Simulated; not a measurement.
Species: U77+. Configuration: [Ne] 3s2 3p3. Method: scalar-relativistic Kohn-Sham, r2SCAN, spin-polarised, spherical densities, finite nucleus; open shells are filled with parallel spins first (spin-orbit coupling, left out, can overturn this in heavy ions); meta-GGA in the generalised Kohn-Sham scheme; Fermi nuclear charge, rms radius 5.8571 fm; computed with a radial shooting solver on a logarithmic mesh with Libxc functionals.

Normalised radial functions P(r) = r R(r), r in bohr:

r	2s down	3s down	3p up
0.001151	1.2904	0.6636	0.0290
0.001429	1.4686	0.7543	0.0409
0.001773	1.6576	0.8501	0.0577
0.0022	1.8515	0.9476	0.0813
0.002709	2.0339	1.0381	0.1127
0.003362	2.2046	1.1209	0.1577
0.004173	2.3362	1.1811	0.2196
0.005138	2.4002	1.2038	0.3001
0.006377	2.3678	1.1723	0.4114
0.007914	2.1945	1.0631	0.5571
0.009744	1.8544	0.8634	0.7344
0.01209	1.2861	0.5405	0.9577
0.01501	0.4815	0.0954	1.2136
0.01863	-0.5398	-0.4513	1.4799
0.02293	-1.6570	-1.0173	1.7054
0.02846	-2.8155	-1.5379	1.8390
0.03533	-3.7708	-1.8327	1.7765
0.04349	-4.2933	-1.7384	1.4366
0.05398	-4.2704	-1.1251	0.7291
0.067	-3.6654	-0.0081	-0.3093
0.08249	-2.7078	1.3147	-1.4554
0.1024	-1.6376	2.5125	-2.4764
0.1271	-0.7878	3.0664	-2.9642
0.1577	-0.2880	2.7791	-2.7332
0.1942	-0.0794	1.9388	-1.9818
0.241	-0.0139	0.9881	-1.0720
0.2991	-0.0015	0.3533	-0.4149
0.3682	-0.0001	0.0880	-0.1139
0.457	0.0000	0.0125	-0.0184

2s down: eigenvalue -28628 eV, 1 radial node at r = 0.0167 bohr, <r> = 0.0567 bohr, 90 % of the charge inside 0.0885 bohr. 3s down: eigenvalue -11435.4 eV, 2 radial nodes at r = 0.0156, 0.0671 bohr, <r> = 0.139 bohr, 90 % of the charge inside 0.202 bohr. 3p up: eigenvalue -10447.3 eV, 1 radial node at r = 0.0632 bohr, <r> = 0.140 bohr, 90 % of the charge inside 0.207 bohr.

Cost: the calculation behind this took 0.09 s on one thread (processor not recorded).
